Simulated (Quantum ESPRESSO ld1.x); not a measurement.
All-electron atom: the uranium ion U8+ in [Hg] 6p4 (the NIST ground configuration). Method: scalar-relativistic Kohn-Sham, LDA (Slater exchange, Perdew-Zunger correlation), spin-polarised, spherical densities, point nucleus; open shells are filled with parallel spins first; computed with ld1.x of Quantum ESPRESSO 7.5.

Radial electron density D(r) = 4 pi r^2 rho(r):

r (bohr)  D(r) (e/bohr)   spin D(r)
0.001568          38.95  -0.0000620
0.002125          55.01  -0.0000144
0.002881          74.84    0.000173
0.003904          96.86    0.000729
0.005291          117.3     0.00218
0.00717           130.6     0.00563
0.00964           131.9      0.0128
0.01307           123.0      0.0269
0.01771           116.7      0.0487
0.024             131.4      0.0714
0.03252           164.9      0.0732
0.04408           180.4      0.0340
0.05974           156.5    -0.00433
0.08032           144.7      0.0550
0.1088            171.1       0.141
0.1475            152.1      0.0352
0.1999            106.7      0.0655
0.271             122.6       0.271
0.3672            101.2      0.0121
0.4937            51.29       0.338
0.6691            38.29       0.485
0.9068            24.39    -0.00195
1.229             11.66        1.39
1.666             5.604        1.78
2.257             1.279       0.523
3.035           0.08625      0.0380
4.113         0.0009863    0.000436

D(r) has 4 maxima, at r = 0.00855, 0.0423, 0.118, 0.291 bohr, and minima at 0.0173, 0.0747, 0.208 bohr, inside which lie 1.84, 10.84, 30.02 electrons.

Run time: the calculation behind this took 1 s of wall time on one thread (processor not recorded).
